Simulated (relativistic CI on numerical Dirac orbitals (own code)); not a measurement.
# Sensitivity of the levels of Th12+ to α and to the nuclear radius

These numbers are calculated, not measured: Dirac-Coulomb-Breit CI, separate exchange-only KLI orbitals for each configuration, derivatives by finite differences, unscaled Slater integrals, QED left out (own radial code, finite nucleus).

CI space (outside the closed core [Xe] 4f14): 5d¹⁰, 5d⁹5f, 5d⁹6s, 5d⁹6p. Double excitations out of closed p, d and f shells are left out; levels of such configurations are missing from the list, as are those of other unlisted configurations, and high levels can miss mixing partners.

With x = (α/α₀)² − 1 an excitation energy changes as ω = ω₀ + qx; K = 2q/ω₀ is the relative enhancement. Terms are leading LS components, so labels can repeat. The field-shift factor is F = δν/δ⟨r²⟩ for the transition from the lowest level.

Lowest level 5d¹⁰ ¹S0.

| Level | ω₀ (cm⁻¹) | q (cm⁻¹) | K | F (GHz/fm²) |
| --- | --- | --- | --- | --- |
| 5d⁹6s ³D3 | 489806 | -255800 | -1.04 | 693 |
| 5d⁹6s ³D2 | 496705 | -251400 | -1.01 | 682 |
| 5d⁹6s ³D1 | 547513 | -199300 | -0.728 | 700 |
| 5d⁹6s ¹D2 | 552734 | -196800 | -0.712 | 690 |
| 5d⁹6p ³P°2 | 661007 | -212900 | -0.644 | 116 |
| 5d⁹6p ³F°3 | 664736 | -212800 | -0.64 | 116 |
| 5d⁹6p ³F°2 | 718856 | -156400 | -0.435 | 122 |
| 5d⁹6p ³D°1 | 726108 | -147100 | -0.405 | 117 |
| 5d⁹5f ³P°0 | 737341 | -18950 | -0.0514 | 42.5 |
| 5d⁹5f ³P°1 | 745111 | -23220 | -0.0623 | 47.3 |
| 5d⁹5f ³P°2 | 757297 | -14650 | -0.0387 | 45.2 |
| 5d⁹6p ³F°4 | 760482 | -67550 | -0.178 | 57.5 |
| 5d⁹5f ³H°5 | 762962 | -18830 | -0.0494 | 43.4 |

At this charge transitions that keep the count of f electrons are usually good to a few per cent. Levels and lines within the n = 5 or 6 shells can be off by up to 10 % or somewhat more, and those that change n by about 2 %, since core polarisation is missing. Levels that differ in their count of f electrons can be misplaced by several ten thousand cm⁻¹, since the correlation energy of f electrons is missing or only estimated; rates across such gaps can be off by orders of magnitude.
